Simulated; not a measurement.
`CO[Si](F)(Cl)Cl` → `F[SiH](Cl)Cl` + `C=O`  (β-hydride elimination)

Gas-phase electronic energies from the program, PBE0-D4/def2-TZVP geometries. CBS: MP2 limit from def2 TZ/QZ plus the TZ coupled-cluster correction, frozen cores. This one scheme is used for every species. Functionals use def2-TZVPP. One conformer a species, not always the lowest.

(1) Is it downhill or uphill in electronic energy at CCSD(T)/CBS, and by how much? (An estimate is asked.)

(2) What do these levels give: PBE, r2SCANh, HF/def2-SVP, SCS-MP2/def2-TZVPP, CCSD/def2-TZVPP, CCSD(T)/def2-TZVPP? (Best estimate.)

Largest T1 diagnostic among the species: 0.015.

Answers

(1) The calculation gave: Uphill: ΔE = +220.8 kJ/mol.

(2) Computed: PBE 200.1, r2SCANh 228.3, HF/def2-SVP 194.0, SCS-MP2/def2-TZVPP 211.2, CCSD/def2-TZVPP 215.5, CCSD(T)/def2-TZVPP 214.5 kJ/mol.

Leaving LDA and LC-ωPBE aside and taking each functional with its dispersion term where it has one, the values, not all of them listed here, spread over 40.6 kJ/mol, from BLYP-D4 to r2SCAN0-D4. LDA lies +55.0 kJ/mol from PBE without D4. At CCSD(T), def2-SVP lies −31.3 kJ/mol from the extrapolated value and def2-TZVPP −6.3 kJ/mol. From r2SCAN to r2SCAN0 (25 % exact exchange), in def2-TZVPP and without D4, ΔE moves by +10.5 kJ/mol.

Wall times of runs on species here (4 to 9 atoms): CCSD(T)/def2-SVP single point (3 runs), 0.3 to 3.4 s each; PBE0-D4/def2-TZVPP single point (3 runs), 0.35 to 2.4 s each; PBE0-D4/def2-TZVP relaxation (3 runs), 4.1 to 23 s each; PBE0-D4/def2-TZVP vibrational analysis (3 runs), 4 s to 1.7 min each. They ran on 2 to 4 threads (processor not recorded). The program was a development build.
